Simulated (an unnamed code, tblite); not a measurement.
Cost and result up the ladder for GeF₄ (5 atoms). Total charge 0; singlet. Geometry: B3LYP-D4/def2-SVP.

```xyz
5

Ge    0.000    0.000    0.000
F    -1.290    0.520    0.986
F     0.849    1.357   -0.587
F    -0.614   -0.898   -1.313
F     1.056   -0.979    0.914
```

The unnamed code on 4 threads of Arm Neoverse V2 on a shared host; xTB runs through tblite on one thread. Times are rough, summed over both states, and most runs start from the orbitals of an earlier one. PBE0-D4/def2-TZVP serves as the yardstick here, not as an exact answer. The other state is a doublet.

The xTB rows come from tblite. HOMO above LUMO, or a gap near zero within one spin, warns that the state may not be the lowest or that an electron is smeared out.

Raw xTB energies of ions are shifted by several eV.

| level | functions | vertical IE (eV) | difference from PBE0-D4/def2-TZVP (eV) | remarks |
| --- | --- | --- | --- | --- |
| PBE-D4/def2-TZVP (with forces) | 172 | 14.12 | -1.09 | gap within one spin near zero (+1 doublet) |
| GFN2-xTB | 25 | 19.14 | 3.93 | – |
| r2SCAN-D4/def2-TZVP | 172 | 14.55 | -0.66 | – |
| GFN1-xTB | 25 | 19.11 | 3.90 | – |
| PBE0-D4/def2-TZVP | 172 | 15.21 | 0.00 | – |

Problem. Estimate how long each takes.

Solution. PBE-D4/def2-TZVP (with forces) 4.2 s; PBE0-D4/def2-TZVP 8.9 s; r2SCAN-D4/def2-TZVP 12 s. On shared hardware such times vary by a factor of up to 3.
